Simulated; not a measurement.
Saddle point of CH₅BO₂, singlet (CH₅BO₂ ([CH3][O][BH][OH]) → CH₃BO ([BH]1[CH2][O]1) + H₂O (still joined by a long B–O bond); bonds formed: B1–C4, O2–H5; bonds broken: C4–H5; bonds weakened to dative contacts: B1–O2), PBE0-D4/def2-TZVP structure:

B1  (-0.685, -0.055, 0.268)
O2  (-0.293, 1.472, 0.044)
O3  (0.016, -0.698, 1.263)
C4  (0.753, -0.777, 0.014)
H5  (0.370, 0.647, -0.491)
H6  (-1.760, -0.332, -0.175)
H7  (-0.904, 1.866, -0.588)
H8  (0.743, -1.756, -0.461)
H9  (1.759, -0.367, 0.125)
(Å)

Energies are electronic, without zero-point energy. Barriers and step energies count from the start structure reached by relaxing down the imaginary mode; all methods use the PBE0-D4 structures, on which another method's saddle can fall below an end. Computed with an electronic-structure code (basis: def2-TZVPP, with def2-QZVPP for the basis limit); correlated methods freeze the cores. B3LYP uses VWN-RPA correlation. Extrapolation: Hartree–Fock as exp(−7.88 √X), correlation as X^−2.97.

```tsv
method	barrier (kJ/mol)	step energy (kJ/mol)
SPW92	297.2	250.4
PBE-D4	315.9	254.6
BLYP-D4	?	274.2
r2SCAN-D4	337.5	268.0
B97M-V	?	270.8
PBE0-D4	337.9	265.7
B3LYP-D4	364.6	282.1
r2SCAN0-D4	351.7	274.6
BHLYP-D4	393.0	296.9
CAM-B3LYP-D4	368.9	284.3
wB97X-V	355.6	272.4
wB97M-V	352.5	269.5
B2PLYP	364.6	280.6
PBE-QIDH	?	272.8
RPA on PBE	356.0	270.6
HF	446.5	322.7
MP2	350.5	270.3
CCSD	374.4	280.6
CCSD(T)	360.5	273.8
```

Q: Fill in the withheld barriers. (To be estimated.)

A: By the calculation: BLYP-D4 349.3; PBE-QIDH 352.6; B97M-V 353.2 kJ/mol. Each is the energy of the saddle less that of the start structure, by the same method.

For comparison, the barrier by CCSD(T) at an estimated basis limit (MP2 extrapolated from triple and quadruple zeta, plus CCSD(T) − MP2 in triple zeta) is 361.9 kJ/mol.

The T1 diagnostic stays at or below 0.014.

Labels in which every atom is bracketed show which atoms are joined, not bond orders.

For scale, one of the runs: CCSD(T)/def2-TZVPP, 194 basis functions, launched by `dft run in.yaml --threads 2 --pin off --events-out ev --progress --plain --max-ram 4352MiB`. The run took 45 s on 2 CPU threads of an Intel Xeon Platinum 8259CL (shared host), with 2.4 GiB of host memory at its peak.
